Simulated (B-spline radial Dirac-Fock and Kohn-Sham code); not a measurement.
## f′ and f″ of Lr, 508.5 eV to 2.9844 keV

Calculated with a radial B-spline solver, using the dispersion relation over Dirac-Hartree-Slater subshell photoionisation cross sections, with the Kissel-Pratt high-energy constant (isolated atom, no bound-bound lines or fine structure). The forward scattering factor is f₀ + f′ + i f″.

Edges near this range: N1 2155.6 eV, N2 1957.1 eV, N3 1504.0 eV, N4 1188.5 eV, N5 1109.0 eV, N6 691.9 eV, N7 669.3 eV, O1 511.3 eV, O2 426.6 eV.

```csv
hν (eV),λ (Å),f′ (e),f″ (e)
508.5,24.38,-72.927,7.446
663.1,18.70,-80.435,8.617
743.9,16.67,?,?
897,13.82,-72.712,53.063
944.7,13.12,-65.145,51.658
1000,12.40,-59.515,49.524
1253.6,9.890,-45.144,49.115
1486.9,8.338,-36.118,42.252
1680,7.380,-29.244,39.782
1896,6.539,-25.317,34.939
2000,6.199,-24.083,33.236
2548,4.866,-19.973,25.473
2586,4.794,-19.834,25.022
2888,4.293,-19.143,21.854
2984.4,4.154,-19.051,20.976
```

Q: What are f′ and f″ at 743.9 eV?

A: f′ = -96.160 and f″ = 14.513 electrons. By the optical theorem f″ corresponds to a photoabsorption cross section 2 rₑ λ f″ = 1.36e+06 b.
